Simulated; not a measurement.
Values are calculated unless marked as measured or tabulated.
Np64+, configuration [Ar] 3d10 4s1 (the NIST ground configuration).

Level of theory: scalar-relativistic Kohn-Sham, BLYP, spin-polarised, spherical densities, finite nucleus; open shells are filled with parallel spins first (spin-orbit coupling, left out, can overturn this in heavy ions); Fermi nuclear charge, rms radius 5.7436 fm (a radial shooting solver on a logarithmic mesh with Libxc functionals).

Energy parts (eV):
total: -683739.20
kinetic: 821985.57
electron-nucleus: -1600088.25
Hartree: 103203.79
exchange-correlation: -8840.30

Orbitals (lengths in bohr, moments of r in powers of bohr; <r^-3> diverges for s and p1/2; r(90%) holds 90 % of the orbital's charge):
| orbital | occ. | eigenvalue (eV) | r(90%) | <1/r> | <r> | <r^-3> |
|---|---|---|---|---|---|---|
| 1s up | 1 | -123131.2 | 0.0249 | 125.0 | 0.01344 | - |
| 1s down | 1 | -123129.2 | 0.0249 | 125.0 | 0.01344 | - |
| 2s up | 1 | -26363.72 | 0.0879 | 29.55 | 0.05627 | - |
| 2s down | 1 | -26362.50 | 0.0879 | 29.55 | 0.05627 | - |
| 2p up | 3 | -22532.89 | 0.0859 | 24.55 | 0.05252 | 50040 |
| 2p down | 3 | -22531.72 | 0.0859 | 24.55 | 0.05252 | 50040 |
| 3s up | 1 | -9458.011 | 0.209 | 11.11 | 0.1428 | - |
| 3s down | 1 | -9455.981 | 0.209 | 11.11 | 0.1427 | - |
| 3p up | 3 | -8382.313 | 0.218 | 9.715 | 0.1461 | 12820 |
| 3p down | 3 | -8380.100 | 0.218 | 9.718 | 0.1460 | 12820 |
| 3d up | 5 | -7508.297 | 0.203 | 9.003 | 0.1321 | 1423 |
| 3d down | 5 | -7506.367 | 0.203 | 9.005 | 0.1320 | 1424 |
| 4s up | 1 | -4733.256 | 0.395 | 5.509 | 0.2798 | - |
| 4s down | 0 | -4723.457 | 0.396 | 5.505 | 0.2801 | - |

The highest occupied level is 4s up at -4733.3 eV. The electron density at the nucleus is 7.447e+06 e/bohr^3 (large components only). For comparison, the ionisation energy in NIST's Atomic Spectra Database is 4744 eV (theoretical). In exact Kohn-Sham theory the highest level is minus the ionisation energy; the functional's error, spin-orbit coupling or QED terms that a run lacks, the filling of open shells and the uncertainty of a tabulated value can all part the two. Summed over all electrons, <r^2> = 0.5137 bohr^2, which gives a Langevin (diamagnetic) susceptibility term of -0.407 x 10^-6 cm^3/mol. The density falls to 0.001 e/bohr^3 at r = 0.66 bohr.

Time and hardware: the calculation behind this needed 0.16 s of wall time on one thread (processor not recorded).
